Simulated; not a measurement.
One change: `OC1BC1` becomes `NBC1BC1`.

PBE0-D4/def2-TZVP geometries, multiplicity 1. Each molecule was computed in one conformer, which needn't be the lowest.

| property | `OC1BC1` |
| --- | --- |
| LUMO energy (PBE0/def2-TZVPP) / eV | -1.52 |
| HOMO energy (B3LYP/def2-TZVPP) / eV | -7.19 |
| HOMO–LUMO gap (PBE/def2-TZVPP) / eV | 3.43 |
| LUMO energy (ωB97M-V/def2-TZVPP) / eV | 0.48 |
| HOMO–LUMO gap (ωB97M-V/def2-TZVPP) / eV | 10.20 |
| HOMO–LUMO gap (B3LYP/def2-TZVPP) / eV | 5.44 |

(1) What does the change do to each property? (Estimate.)

Results:

(1) The program gave:
```json
{"property": "LUMO energy (PBE0/def2-TZVPP) / eV", "`NBC1BC1`": "-1.17", "shift": "0.35"}
{"property": "HOMO energy (B3LYP/def2-TZVPP) / eV", "`NBC1BC1`": "-6.93", "shift": "0.26"}
{"property": "HOMO–LUMO gap (PBE/def2-TZVPP) / eV", "`NBC1BC1`": "3.71", "shift": "0.28"}
{"property": "LUMO energy (ωB97M-V/def2-TZVPP) / eV", "`NBC1BC1`": "0.78", "shift": "0.30"}
{"property": "HOMO–LUMO gap (ωB97M-V/def2-TZVPP) / eV", "`NBC1BC1`": "10.18", "shift": "-0.02"}
{"property": "HOMO–LUMO gap (B3LYP/def2-TZVPP) / eV", "`NBC1BC1`": "5.54", "shift": "0.10"}
```

With PBE0 the HOMO rises by 0.26 eV and the LUMO rises by 0.35 eV, so the gap widens by about 0.09 eV. PBE moves the HOMO by 0.11 eV and ωB97M-V by 0.31 eV.

B3LYP here is the variant with VWN-RPA as its local correlation; programs differ in this.

Positive LUMOs are unbound, so they and the gaps depend on the basis.

Wall-clock times of runs on species here (9 to 12 atoms): PBE0-D4/def2-TZVPP single point (2 runs), 1.9 to 2.7 s each on 2 to 4 threads; B97M-V/def2-TZVPP single point, 9 s on 2 threads; PBE0-D4/def2-TZVP relaxation (2 runs), 23 to 24 s each on 2 to 4 threads; PBE0-D4/def2-TZVP vibrational analysis, 1.7 min on 2 threads. They ran on Arm Neoverse V1 or Arm Neoverse V2. The hosts were shared with other jobs. The program was a development build.
